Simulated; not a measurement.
System: GaH, charge 0, multiplicity 3. 
Structure (B3LYP-D3(BJ)/def2-TZVP minimum search):
```
Ga
H 1 1.6249
```
Charge 0, spin multiplicity 3.

Wanted: vertical singlet-triplet gap (E(singlet) - E(triplet); the singlet is one closed-shell determinant, which may describe it poorly; each state is the SCF solution reached for its spin), in kcal/mol. Frozen core in correlated methods unless marked; unrestricted references for open shells; no spin-orbit coupling. The frozen core is the preceding noble-gas configuration, with the filled d and f shells of earlier blocks. Non-relativistic. Basis-set limits of correlation are two-point, X^-3; Hartree-Fock from the larger set. [CCSD(T)-MP2]/basis is that difference in the basis named.

```json
[
 {"level": "B3LYP/def2-TZVPD", "program": "unnamed code", "vertical singlet-triplet gap (kcal/mol)": "-50.3"},
 {"level": "PBE0/def2-TZVPD", "program": "unnamed code", "vertical singlet-triplet gap (kcal/mol)": "-45.3"},
 {"level": "CAM-B3LYP/def2-TZVPD", "program": "unnamed code", "vertical singlet-triplet gap (kcal/mol)": "…"},
 {"level": "MP2/aug-cc-pVDZ", "program": "unnamed code", "vertical singlet-triplet gap (kcal/mol)": "-42.4"},
 {"level": "MP2/aug-cc-pVTZ", "program": "unnamed code", "vertical singlet-triplet gap (kcal/mol)": "…"},
 {"level": "MP2/def2-TZVPPD", "program": "unnamed code", "vertical singlet-triplet gap (kcal/mol)": "…"},
 {"level": "RI-MP2/def2-QZVPPD", "program": "unnamed code", "vertical singlet-triplet gap (kcal/mol)": "-43.7"},
 {"level": "RI-MP2/CBS(def2-TZVPPD,def2-QZVPPD)", "program": "unnamed code", "vertical singlet-triplet gap (kcal/mol)": "…"},
 {"level": "SCS-MP2/def2-TZVPPD", "program": "unnamed code", "vertical singlet-triplet gap (kcal/mol)": "…"},
 {"level": "CCSD/CBS(aug-cc-pVTZ,aug-cc-pVQZ)", "program": "unnamed code", "vertical singlet-triplet gap (kcal/mol)": "-46.4"},
 {"level": "CCSD(T)/aug-cc-pVTZ", "program": "unnamed code", "vertical singlet-triplet gap (kcal/mol)": "-46.1"},
 {"level": "CCSD(T)/aug-cc-pVQZ", "program": "unnamed code", "vertical singlet-triplet gap (kcal/mol)": "-46.1"},
 {"level": "RI-MP2/CBS(aug-cc-pVTZ,aug-cc-pVQZ)+[CCSD(T)-MP2]/aug-cc-pVDZ", "program": "unnamed code", "vertical singlet-triplet gap (kcal/mol)": "-47.7"},
 {"level": "CCSD(T)/CBS(def2-TZVPPD,def2-QZVPPD)", "program": "unnamed code", "vertical singlet-triplet gap (kcal/mol)": "-46.2"},
 {"level": "CCSD(T)/CBS(aug-cc-pVTZ,aug-cc-pVQZ)", "program": "unnamed code", "vertical singlet-triplet gap (kcal/mol)": "-46.3"}
]
```

Task: What belongs in the gaps?

Result: 
- CAM-B3LYP/def2-TZVPD, vertical singlet-triplet gap (kcal/mol): -49.6
- MP2/aug-cc-pVTZ, vertical singlet-triplet gap (kcal/mol): -43.4
- MP2/def2-TZVPPD, vertical singlet-triplet gap (kcal/mol): -43.5
- RI-MP2/CBS(def2-TZVPPD,def2-QZVPPD), vertical singlet-triplet gap (kcal/mol): -44.1
- SCS-MP2/def2-TZVPPD, vertical singlet-triplet gap (kcal/mol): -47.2
